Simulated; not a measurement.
`C1=C[O][Cu-][O+]=C1`. Total charge 0; spin multiplicity 1. The geometry is a stationary point of PBE0-D4/def2-TZVP.

```xyz
9

C     0.389   -0.092   -0.587
C     0.793    0.971    0.232
O     0.310    1.380    1.326
Cu   -1.187    0.281    1.793
O    -1.520   -1.093    0.503
C    -0.666   -1.001   -0.424
H     0.982   -0.233   -1.483
H     1.664    1.535   -0.133
H    -0.765   -1.748   -1.226
```

(1) What is the dipole moment at ωB97M-V/def2-TZVPP? (Estimate.)

(2) And with PBE, r2SCAN, B3LYP? (An estimate is asked.)

(3) Give the Mulliken charges with ωB97M-V, r2SCAN, PBE in def2-TZVPP. (An estimate is asked.)

Results:

(1) The calculation gave: 0.07 D, with components (-0.04, 0.01, 0.06) D in this frame, pointing from negative to positive charge.

(2) The program gave: PBE 0.06 D, r2SCAN 0.06 D, B3LYP 0.03 D.

(3) The program gave:
```csv
atom,ωB97M-V,r2SCAN,PBE
C1,-0.32,-0.30,-0.28
C2,0.27,0.32,0.24
O3,-0.46,-0.46,-0.37
Cu4,0.41,0.37,0.30
O5,-0.46,-0.46,-0.37
C6,0.27,0.32,0.24
H7,0.09,0.07,0.09
H8,0.10,0.06,0.08
H9,0.10,0.06,0.08
```

B3LYP here is the variant with VWN-RPA as its local correlation; programs differ in this.

Wall times of runs on this molecule (9 atoms): PBE0-D4/def2-TZVPP single point, 6.5 s; B97M-V/def2-TZVPP single point, 17 s; wB97M-V/def2-TZVPP single point, 22 s; PBE0-D4/def2-TZVP relaxation, 53 s; PBE0-D4/def2-TZVP vibrational analysis, 3.8 min. They ran on 4 threads of Arm Neoverse V1. The hosts were shared, and the program was a development build.
